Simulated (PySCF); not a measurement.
The PySCF input:
```python
from pyscf import gto, scf, dft

mol = gto.M(
    atom='''
Si   -0.942696    0.010125   -0.027079
Cl    0.980993   -0.010537    0.028179
H    -1.725989    1.238659   -0.066547
H    -1.753149   -1.201289   -0.033390
''',
    basis='6-31g**',
    charge=1,
    spin=0,
    verbose=5,
)

mf = dft.RKS(mol)
mf.xc = 'wb97x_v'
mf.kernel()
mf.analyze()
```

Problem. Predict the nuclear repulsion energy from WB97X-V/6-31G** in PySCF.

Solution. 81.8539 Eh

Problem. Give the total energy at the level WB97X-V/6-31G**.

Solution. -750.429080 Ha
